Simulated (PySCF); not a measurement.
Input for PySCF:
```python
from pyscf import gto, scf, mcscf, mrpt
import numpy

mol = gto.M(
    atom='''
Si    0.423838   -0.161784    1.078923
Br    0.646064    0.214871   -1.091288
O    -1.087347   -0.619520    1.377011
C    -2.313783   -0.053068    1.024132
H     1.164866   -1.348755    1.431810
H     0.797690    1.102568    1.693684
H    -2.749742    2.131831    2.405927
H    -3.093894   -0.781422    1.245558
H    -2.337718    0.189362   -0.041643
''',
    basis='sto-3g',
    charge=0,
    spin=0,
    verbose=4,
)

mf = scf.RHF(mol)
mf.kernel()
mc = mcscf.CASCI(mf, 3, 4)
mc.fix_spin_(ss=0.0)
mc.kernel()
occ = numpy.linalg.eigvalsh(mc.fcisolver.make_rdm1(mc.ci, mc.ncas, mc.nelecas))[::-1]
ss = mc.fcisolver.spin_square(mc.ci, mc.ncas, mc.nelecas)[0]
print('natural occupations', occ.round(4), ' <S^2>', round(ss, 4))
e2 = mrpt.NEVPT(mc).kernel()
print('E(NEVPT2) = %.10f' % (mc.e_tot + e2))
```

Question: Estimate the number of basis functions that CASCI(4,3)+NEVPT2/STO-3G (PySCF) returns for this input.

Answer: 42

Question: Give the total energy at the level CASCI(4,3)+NEVPT2/STO-3G.

Answer: -2944.4477 Eh

Question: What natural occupations of the active orbitals does CASCI(4,3)+NEVPT2/STO-3G give?

Answer: 2.00, 1.32, 0.68

Question: What is the computed SCF-reference Mulliken (on the basis functions themselves) charges in atom order (CASCI(4,3)+NEVPT2/STO-3G)?

Answer: Si1 0.90, Br2 -0.27, O3 -0.43, C4 0.03, H5 -0.13, H6 -0.12, H7 -0.12, H8 0.07, H9 0.06

Question: Estimate the SCF-reference dipole moment that CASCI(4,3)+NEVPT2/STO-3G returns for this input.

Answer: 1.85 D
